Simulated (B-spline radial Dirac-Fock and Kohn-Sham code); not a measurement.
**Levels of muonic ²²⁹Th**

Nucleus: ²²⁹Th, Fermi distribution (skin thickness 2.3 fm), rms radius 5.7557 fm (measured, Angeli and Marinova 2013).

The computed values come from a B-spline atomic structure program: the Dirac equation of a negative muon with reduced mass in the field of a spherical finite nucleus, with the Uehling potential to all orders; nuclear polarisation, deformation, hyperfine structure, self-energy, higher-order vacuum polarisation, relativistic recoil and electron screening are left out. For strongly deformed nuclei the low levels mix with nuclear rotations, which this model lacks.

| level | binding (keV) | point nucleus, no QED (keV) | vacuum polarisation (keV) | ⟨r⟩ (fm) |
| --- | --- | --- | --- | --- |
| 1s1/2 | 11860 | 25970 | 73.406 | 8.0 |
| 2s1/2 | 4181 | 6705 | 22.588 | 22.9 |
| 2p1/2 | 5713 | 6705 | 38.549 | 14.3 |
| 2p3/2 | 5492 | 5856 | 35.687 | 15.0 |
| 3s1/2 | 2076 | 2880 | 9.036 | 46.4 |
| 3p1/2 | 2552 | 2880 | 13.092 | 35.2 |
| 3p3/2 | 2496 | 2627 | 12.505 | 36.0 |
| 3d3/2 | 2631 | 2627 | 13.545 | 28.2 |
| 3d5/2 | 2570 | 2562 | 12.590 | 29.2 |
| 4d3/2 | 1475 | 1474 | 5.905 | 57.1 |
| 4d5/2 | 1450 | 1446 | 5.553 | 58.3 |
| 4f5/2 | 1451 | 1446 | 4.929 | 49.7 |
| 4f7/2 | 1438 | 1433 | 4.764 | 50.5 |
| 5f5/2 | 928.3 | 925.8 | 2.497 | 87.4 |
| 5f7/2 | 921.4 | 919.0 | 2.417 | 88.2 |
| 5g7/2 | 921.1 | 919.0 | 2.105 | 76.9 |
| 5g9/2 | 917.1 | 915.0 | 2.067 | 77.5 |
| 6g7/2 | 639.6 | 638.4 | 1.169 | 123.3 |
| 6g9/2 | 637.3 | 636.1 | 1.149 | 123.9 |
| 6h9/2 | 637.1 | 636.1 | 0.984 | 109.7 |
| 6h11/2 | 635.5 | 634.6 | 0.973 | 110.2 |

Question: By how much does the finite nuclear size lower the 1s binding energy?

Answer: By 14180 keV, 54.61 % of the point-nucleus value (point value plus vacuum polarisation less the binding energy). The 1s orbit has ⟨r⟩ = 8.0 fm.
